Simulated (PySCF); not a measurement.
Al(H)2(F)(HNMe2) (C2H9AlFN), SMILES N(C)C.[F][AlH2] (of its parts, which are bonded in the computed structure), neutral, multiplicity 1. Atoms are numbered in the order given.

```xyz
14

Al     1.0297     0.6817     0.2804
H      2.0997    -0.1357     1.1367
H      1.3456     1.1865    -1.1992
F      0.0191     1.7036     1.1866
C      0.1469    -1.8364    -0.9712
N     -0.3663    -0.7863    -0.0726
C     -1.6379    -0.1923    -0.5335
H     -0.5900    -2.6434    -1.1174
H      0.3832    -1.3862    -1.9458
H      1.0706    -2.2562    -0.5485
H     -0.5203    -1.1989     0.8517
H     -2.4227    -0.9570    -0.6555
H     -1.4634     0.3017    -1.5004
H     -1.9512     0.5701     0.1909
```

The structure is a stationary point at B3LYP-D3(BJ)/def2-SVP. The structure was generated by enumeration; whether it is a known compound was not checked.

Method: B3LYP/def2-TZVP in PySCF.

ESP charges are fitted to the potential on shells at 1.4 to 2.0 van der Waals radii. Atomic charges (e):

| atom | Löwdin | IAO | ESP fit | meta-Löwdin | Mulliken |
|---|---|---|---|---|---|
| Al1 | -0.12 | 0.86 | 0.79 | 0.67 | 0.44 |
| H2 | -0.13 | -0.26 | -0.33 | -0.20 | -0.18 |
| H3 | -0.13 | -0.26 | -0.30 | -0.20 | -0.18 |
| F4 | -0.09 | -0.61 | -0.46 | -0.58 | -0.42 |
| C5 | -0.29 | -0.30 | -0.46 | -0.23 | -0.29 |
| N6 | 0.08 | -0.33 | -0.11 | -0.24 | -0.17 |
| C7 | -0.29 | -0.30 | -0.36 | -0.23 | -0.29 |
| H8 | 0.11 | 0.14 | 0.17 | 0.11 | 0.13 |
| H9 | 0.13 | 0.16 | 0.18 | 0.13 | 0.15 |
| H10 | 0.13 | 0.16 | 0.15 | 0.13 | 0.16 |
| H11 | 0.21 | 0.28 | 0.28 | 0.24 | 0.22 |
| H12 | 0.11 | 0.14 | 0.13 | 0.11 | 0.12 |
| H13 | 0.13 | 0.16 | 0.16 | 0.13 | 0.14 |
| H14 | 0.14 | 0.18 | 0.15 | 0.15 | 0.17 |
